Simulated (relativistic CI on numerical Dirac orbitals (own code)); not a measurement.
**Fm²⁺: 6p photoemission**

Computed with this model: Dirac-Coulomb-Breit CI, orbitals from a KLI potential per configuration, model QED, valence Slater integrals scaled by 0.8, multiplet model of photoemission in the sudden approximation; configurations [Rn] 5f12 → [Xe] 4f14 5d10 5f12 6s2 6p5; 300 K; Lorentzian 0.8 eV and Gaussian 0.5 eV FWHM. Energies are those of the free ion, without screening or charge transfer. The energies are binding energies and can lie tens of eV above those of solids. S is read from ⟨S²⟩ = S(S + 1).

Computed curve for free ion, scaled to 100 at the maximum (points under 2 are left out and the grid is thinned):

```
Energy (eV)  Intensity
       37.1        2.1
       37.4        2.5
       37.8        3.3
       38.1        4.2
       38.5        6.0
       38.8        8.4
       39.2       14.6
       39.5       24.9
       39.9       56.5
       40.2       89.3
       40.6       94.8
       40.9       67.1
       41.3       33.9
       41.6       24.6
       41.9       25.0
       42.3       27.1
       42.6       21.7
       43.0       14.9
       43.3       11.8
       43.7        7.5
       44.0        5.4
       44.4        3.7
       44.7        2.8
       45.1        2.1
       54.3        2.4
       54.7        3.4
       55.0        4.7
       55.3        7.0
       55.7       13.9
       56.0       25.5
       56.4       44.6
       56.7       50.3
       57.1       47.2
       57.4       32.3
       57.8       14.6
       58.1        8.5
       58.5        4.9
       58.8        3.5
       59.2        2.5
       59.5        2.0
```

The ground state has S = 0.98, and the centroid lies at 46.15 eV.
